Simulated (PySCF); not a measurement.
# Relativistic effects on the NMR shieldings of SMILES CC#[N]->[Au][SiH3], C2H6AuNSi

Cartesian coordinates in Å; atom numbers follow the order of the lines, from 1:
```xyz
11

Au   -0.004   -0.003   -1.326
N     0.036   -0.009    0.838
C     0.050   -0.011    1.992
C     0.066   -0.017    3.439
H     0.141    1.012    3.817
H     0.927   -0.597    3.801
H    -0.859   -0.473    3.820
Si   -0.054    0.002   -3.652
H     1.300    0.222   -4.265
H    -0.941    1.079   -4.211
H    -0.563   -1.291   -4.224
```

Level of theory for the GIAO shieldings: PBE0/pcSseg-1 (x2c-TZVPall-2c with s functions decontracted on Au), gas phase, Gaussian nuclear model, structure from PBE0-D3(BJ)/def2-SVP (PySCF 2.14.0).

Equivalent atoms are averaged.

Isotropic shieldings, SFX2C-1e:
```json
{"atoms": "Au1", "σ (ppm)": "7738"}
{"atoms": "N2", "σ (ppm)": "21.9"}
{"atoms": "C3", "σ (ppm)": "70.8"}
{"atoms": "C4", "σ (ppm)": "183.1"}
{"atoms": "H5/H6/H7", "σ (ppm)": "29.15"}
{"atoms": "H9/H10/H11", "σ (ppm)": "27.99"}
```

Problem. What does spin–orbit coupling add to each value?

Solution. 
```json
{"atoms": "Au1", "place against the nearest atom past Zn": "itself", "spin change": "+4082", "σ, full (ppm)": "11820"}
{"atoms": "N2", "place against the nearest atom past Zn": "bonded", "spin change": "-40.2", "σ, full (ppm)": "-18.4"}
{"atoms": "C3", "place against the nearest atom past Zn": "2 bonds away", "spin change": "-4.0", "σ, full (ppm)": "66.7"}
{"atoms": "C4", "place against the nearest atom past Zn": "3 bonds away", "spin change": "0.0", "σ, full (ppm)": "183.0"}
{"atoms": "H5/H6/H7", "place against the nearest atom past Zn": "4 bonds away", "spin change": "+0.21", "σ, full (ppm)": "29.36"}
{"atoms": "H9/H10/H11", "place against the nearest atom past Zn": "2 bonds away", "spin change": "-0.67", "σ, full (ppm)": "27.32"}
```

Spin change: spin–orbit X2C less spin-free X2C; at a heavy nucleus it also holds the spin-dependent field terms, which shield all compounds of the element alike (a few ppm at F already). Among H and C the largest spin change is at C3 (2 bonds away): deshielded by 4.0 ppm, so its chemical shift rises against a spin-free estimate.

Problem. How much does spin–orbit coupling lower the total energy, and what happens to the HOMO–LUMO gap?

Solution. With screened-nuclear spin–orbit coupling the energy falls by 512.4 eV, nearly all of it in the cores of the heavy atoms; the gap goes from 5.79 to 5.70 eV.

Run times: of two timed runs behind this (inputs of 11 atoms), the shorter needed 80 s of wall time and the longer 6.1 min, on one thread of Arm Neoverse V1. The hosts were shared with other jobs, which can slow a run.
